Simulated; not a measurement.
Question: The table gives one normalised radial function P(r) = r R(r) (large component) of Am74+ in [Ar] 3d2 6p1 (r in bohr). Calculated with a radial shooting solver on a logarithmic mesh with Libxc functionals: Dirac Kohn-Sham, PBE, spin-unpolarised, spherical densities, point nucleus; open shells fill j = l - 1/2 first.

r           P
0.001021   0.0434
0.00116    0.0485
0.001319   0.0544
0.001511   0.0615
0.001717   0.0692
0.001952   0.0781
0.002218   0.0882
0.002541   0.1005
0.002888   0.1139
0.003283   0.1292
0.003761   0.1480
0.004274   0.1681
0.004858   0.1911
0.005566   0.2187
0.006326   0.2480
0.00719    0.2806
0.008237   0.3186
0.009362   0.3572
0.01064    0.3978
0.01219    0.4417
0.01385    0.4819
0.01575    0.5182
0.01804    0.5484
0.0205     0.5643
0.0233     0.5624
0.0267     0.5340
0.03035    0.4760
0.03449    0.3823
0.0392     0.2501
0.04491    0.0693
0.05104   -0.1302
0.05801   -0.3411
0.06646   -0.5476
0.07554   -0.6884
0.08585   -0.7369
0.09836   -0.6489
0.1118    -0.4178
0.1271    -0.0613
0.1456     0.3827
0.1654     0.7466
0.188      0.9229
0.2154     0.7854
0.2448     0.3310
0.2783    -0.3178
0.3188    -0.9392
0.3624    -1.1565
0.4118    -0.8426
0.4718    -0.0130
0.5363     0.8967
0.6095     1.5323
0.6927     1.6596
0.7936     1.3104
0.902      0.8098
1.025      0.3898
1.175      0.1343
1.335      0.0368
1.517      0.0074
1.738      0.0009
1.976      0.0001

Which n and l does it have? It may be an empty orbital.

Answer: n = 6, l = 1: the number of nodes gives n - l - 1 = 4, the rise at small r points to l (for j = l - 1/2 the large component starts as r^gamma with gamma = sqrt(l^2 - (Z/c)^2) = 0.72 and the r^(l+1) term takes over further out; the orbital of l - 1 with the same j starts with the same power, but with a larger coefficient, and does not steepen), and the extent must fit the shell. The curve is that of 6p1/2; the two j differ most near the nucleus, where j = l - 1/2 has the larger amplitude, and in heavy atoms j = l - 1/2 is also the more compact. 6p1/2: eigenvalue -2412.4 eV, 4 radial nodes at r = 0.0470, 0.130, 0.262, 0.473 bohr, <r> = 0.617 bohr, 90 % of the charge inside 0.849 bohr.

The run behind this took 0.07 s on one thread (processor not recorded).
